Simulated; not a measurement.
Values are calculated unless marked as measured or tabulated.
U36+, 56 electrons, occupied as [Kr] 4d10 4f10.

Level of theory: Dirac Kohn-Sham, PBE, spin-unpolarised, spherical densities, point nucleus; open shells are shared between the two j in proportion to 2j + 1 (a radial shooting solver on a logarithmic mesh with Libxc functionals).

Energy parts (eV):
total: -745578.94
kinetic: 918402.73
electron-nucleus: -1855727.37
Hartree: 203406.19
exchange-correlation: -11660.49

Orbitals (lengths in bohr, moments of r in powers of bohr; r(max) is where P^2 peaks):
orbital,occ.,eigenvalue (eV),<r^4>,<r^2>,r(max),small-component weight
1s1/2,2,-117112.7,1.953e-07,0.0002613,0.008109,1.28e-01
2s1/2,2,-22894.04,0.00002649,0.003849,0.04850,3.01e-02
2p1/2,2,-22118.14,0.00001517,0.002654,0.03463,3.02e-02
2p3/2,4,-18285.07,0.00002865,0.003818,0.04356,2.55e-02
3s1/2,2,-6695.993,0.0009324,0.02479,0.1368,1.04e-02
3p1/2,2,-6345.921,0.0007907,0.02227,0.1266,1.03e-02
3p3/2,4,-5457.399,0.001251,0.02830,0.1443,8.96e-03
3d3/2,4,-4907.998,0.0007885,0.02121,0.1109,8.84e-03
3d5/2,6,-4727.396,0.0008988,0.02281,0.1156,8.50e-03
4s1/2,2,-2555.173,0.01722,0.1103,0.3011,3.96e-03
4p1/2,2,-2397.260,0.01725,0.1092,0.2967,3.86e-03
4p3/2,4,-2149.841,0.02524,0.1328,0.3290,3.37e-03
4d3/2,4,-1900.206,0.02478,0.1286,0.3149,3.19e-03
4d5/2,6,-1852.807,0.02738,0.1355,0.3239,3.07e-03
4f5/2,4.28571,-1531.196,0.02330,0.1190,0.2699,2.77e-03
4f7/2,5.71429,-1517.869,0.02433,0.1219,0.2736,2.72e-03

The highest occupied level is 4f7/2 at -1517.9 eV. Summed over all electrons, <r^2> = 3.962 bohr^2, which gives a Langevin (diamagnetic) susceptibility term of -3.14 x 10^-6 cm^3/mol. The density falls to 0.001 e/bohr^3 at r = 1.04 bohr.

The calculation behind this took 0.12 s (wall time) on one thread (processor not recorded).
